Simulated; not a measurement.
Th2+, 88 electrons, occupied as [Rn] 5f1 6d1.

Calculated with a radial shooting solver on a logarithmic mesh with Libxc functionals: scalar-relativistic Kohn-Sham, PBE, spin-polarised, spherical densities, point nucleus; open shells are filled with parallel spins first (spin-orbit coupling, left out, can overturn this in heavy ions).

Energy parts (hartree):
part                       energy
total                 -26446.9601
kinetic                30865.2016
electron-nucleus      -66704.7906
Hartree                 9845.9945
exchange-correlation    -453.3656

Orbitals (lengths in bohr, moments of r in powers of bohr; <r^-3> diverges for s and p1/2; r(max) is where P^2 peaks; r(90%) holds 90 % of the orbital's charge):
orbital,occ.,eigenvalue (hartree),r(90%),r(max),<r^-3>,<1/r>
1s up,1,-4045.096,0.0260,0.008437,-,118.3
1s down,1,-4045.096,0.0260,0.008437,-,118.3
2s up,1,-750.3410,0.0924,0.04991,-,27.85
2s down,1,-750.3404,0.0924,0.04991,-,27.85
2p up,3,-627.6258,0.0897,0.04243,43320,23.49
2p down,3,-627.6254,0.0897,0.04243,43320,23.49
3s up,1,-188.2828,0.224,0.1411,-,10.28
3s down,1,-188.2802,0.224,0.1411,-,10.28
3p up,3,-154.0383,0.234,0.1434,10420,9.044
3p down,3,-154.0356,0.234,0.1434,10420,9.044
3d up,5,-123.4155,0.220,0.1171,1179,8.413
3d down,5,-123.4132,0.220,0.1171,1179,8.413
4s up,1,-47.56875,0.474,0.3148,-,4.474
4s down,1,-47.56668,0.474,0.3148,-,4.474
4p up,3,-36.37852,0.515,0.3356,2704,3.953
4p down,3,-36.37679,0.515,0.3356,2704,3.953
4d up,5,-24.80256,0.549,0.3390,277.5,3.570
4d down,5,-24.80065,0.549,0.3390,277.5,3.570
4f up,7,-12.40838,0.576,0.2963,61.14,3.220
4f down,7,-12.40554,0.576,0.2963,61.14,3.221
5s up,1,-10.71916,0.985,0.6597,-,1.994
5s down,1,-10.70915,0.985,0.6596,-,1.995
5p up,3,-7.31772,1.12,0.7330,616.5,1.722
5p down,3,-7.30442,1.12,0.7328,617.6,1.723
5d up,5,-3.66621,1.36,0.8354,50.48,1.414
5d down,5,-3.64868,1.36,0.8348,50.64,1.416
5f up,1,-0.51600,2.73,1.174,4.021,0.8113
5f down,0,-0.48716,2.70,1.168,4.101,0.8181
6s up,1,-2.06880,2.20,1.422,-,0.8453
6s down,1,-2.03987,2.20,1.420,-,0.8476
6p up,3,-1.26303,2.73,1.699,98.28,0.6768
6p down,3,-1.22936,2.72,1.694,99.24,0.6792
6d up,1,-0.51998,4.24,2.399,4.540,0.4429
6d down,0,-0.48425,4.25,2.400,4.509,0.4415

The highest occupied level is 5f up at -14.041 eV. Spin moment in Bohr magnetons: 2. The density falls to 0.001 e/bohr^3 at r = 4.13 bohr. Summed over all electrons, <r^2> = 62.81 bohr^2, which gives a Langevin (diamagnetic) susceptibility term of -49.7 x 10^-6 cm^3/mol. For comparison, the ionisation energy in NIST's Atomic Spectra Database is 18.32 eV (semi-empirical). In exact Kohn-Sham theory the highest level is minus the ionisation energy, but local and semilocal functionals leave it too shallow, through self-interaction and a potential that decays too fast; potentials with the right tail come closer.

Timing: the calculation behind this took 0.36 s on one thread of Arm Neoverse V2. The host was shared with other jobs.
